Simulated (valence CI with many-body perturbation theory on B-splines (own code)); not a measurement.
## E1 transitions of Pa XXVII

Computed by configuration interaction combined with many-body perturbation theory (CI+MBPT): five valence electrons over a frozen Dirac-Fock core [Kr] 4d10 4f14, radial functions for each j: 9 s, 9 p, 8 d, 6 f, 3 g, 1 h, with the one-electron correlation potential Σ1 (screened to all orders), the two-electron term Σ2, the three-electron term Σ3, Breit, model QED; selected single and double excitations, second order for the rest (own B-spline code, finite nucleus).

The last digits are not significant, and no measured levels were compared; by estimate large intervals hold to a few tenths of a per cent, small ones and those within an open d or f shell to about a per cent. The list stops below the first excitations out of the core.

Lines 1 to 22 of 22 in falling wavelength, among levels below 1142000 cm⁻¹, chosen from the strongest by gf and those to the six lowest levels. Wavelengths and rates use the calculated energies. Electric multipoles are in the length gauge, E1 and E2 with the static RPA response of the core. Weak lines are less certain than strong ones. Lines between different terms over intervals too small for the method are left out, as are lines whose strength nearly cancels. The highest levels of a list are the least certain.

Levels are named by their leading jj configuration (3d3/2^4 stands for four electrons in 3d with j = 3/2), which in mixed levels can hold well under half, so a name can repeat and another be missing.

```
λ vac (nm)                       Upper                       Lower   A (s⁻¹)  S (a.u.) with core polarisation  S without
     711.8        (5s^2 5p3/2^3) J=3/2  (5s 5p1/2^2 5p3/2^2) J=5/2  4.19e+02                         2.98e-04   3.58e-04
     213.8  (5s 5p1/2^2 5p3/2^2) J=1/2        (5s^2 5p3/2^3) J=3/2  8.04e+04                         7.76e-04   9.25e-04
     182.9  (5s 5p1/2^2 5p3/2^2) J=3/2        (5s^2 5p3/2^3) J=3/2  2.23e+05                         2.69e-03   3.24e-03
     99.18        (5s^2 5p3/2^3) J=3/2  (5s^2 5p1/2^2 5d5/2) J=5/2  3.93e+04                         7.58e-05   8.95e-05
     47.08        (5s^2 5p3/2^3) J=3/2  (5s^2 5p1/2^2 5d3/2) J=3/2  1.57e+05                         3.24e-05   3.87e-05
     36.80  (5s^2 5p1/2^2 5d3/2) J=3/2  (5s^2 5p1/2 5p3/2^2) J=1/2  1.00e+06                         9.84e-05   1.08e-04
     32.81  (5s^2 5p1/2^2 5d3/2) J=3/2  (5s^2 5p1/2 5p3/2^2) J=5/2  4.74e+07                         3.30e-03   4.01e-03
     30.24  (5s^2 5p1/2^2 5d3/2) J=3/2  (5s^2 5p1/2 5p3/2^2) J=3/2  3.49e+06                         1.91e-04   2.39e-04
     24.02  (5s^2 5p1/2^2 5d5/2) J=5/2  (5s^2 5p1/2 5p3/2^2) J=5/2  4.46e+08                         1.83e-02   2.22e-02
     22.61  (5s^2 5p1/2^2 5d5/2) J=5/2  (5s^2 5p1/2 5p3/2^2) J=3/2  5.88e+08                         2.01e-02   2.44e-02
     19.87  (5s 5p1/2^2 5p3/2^2) J=5/2  (5s^2 5p1/2 5p3/2^2) J=5/2  5.35e+09                         1.24e-01   1.50e-01
     18.90  (5s 5p1/2^2 5p3/2^2) J=5/2  (5s^2 5p1/2 5p3/2^2) J=3/2  7.96e+09                         1.59e-01   1.92e-01
     18.83  (5s 5p1/2^2 5p3/2^2) J=1/2  (5s^2 5p1/2 5p3/2^2) J=1/2  1.83e+10                         1.21e-01   1.45e-01
     18.56  (5s 5p1/2^2 5p3/2^2) J=3/2  (5s^2 5p1/2 5p3/2^2) J=1/2  4.41e+05                         5.56e-06   4.47e-06
     17.49  (5s 5p1/2^2 5p3/2^2) J=3/2  (5s^2 5p1/2 5p3/2^2) J=5/2  2.20e+10                         2.32e-01   2.78e-01
     16.95  (5s 5p1/2^2 5p3/2^2) J=1/2  (5s^2 5p1/2 5p3/2^2) J=3/2  2.69e+07                         1.29e-04   1.39e-04
     16.73  (5s 5p1/2^2 5p3/2^2) J=3/2  (5s^2 5p1/2 5p3/2^2) J=3/2  7.30e+09                         6.75e-02   8.08e-02
     12.35  (5s^2 5p1/2^2 5d3/2) J=3/2  (5s^2 5p1/2^2 5p3/2) J=3/2  1.33e+10                         4.93e-02   5.63e-02
     10.85  (5s^2 5p1/2^2 5d5/2) J=5/2  (5s^2 5p1/2^2 5p3/2) J=3/2  1.12e+11                         4.25e-01   4.85e-01
     9.920  (5s 5p1/2^2 5p3/2^2) J=5/2  (5s^2 5p1/2^2 5p3/2) J=3/2  1.66e+11                         4.81e-01   5.61e-01
     9.355  (5s 5p1/2^2 5p3/2^2) J=1/2  (5s^2 5p1/2^2 5p3/2) J=3/2  1.66e+11                         1.34e-01   1.59e-01
     9.287  (5s 5p1/2^2 5p3/2^2) J=3/2  (5s^2 5p1/2^2 5p3/2) J=3/2  3.51e+11                         5.55e-01   6.56e-01
```

Timing: the calculation behind this took 2.2 min (wall time) on one thread of Arm Neoverse V1. The host was shared, so the time is rough.
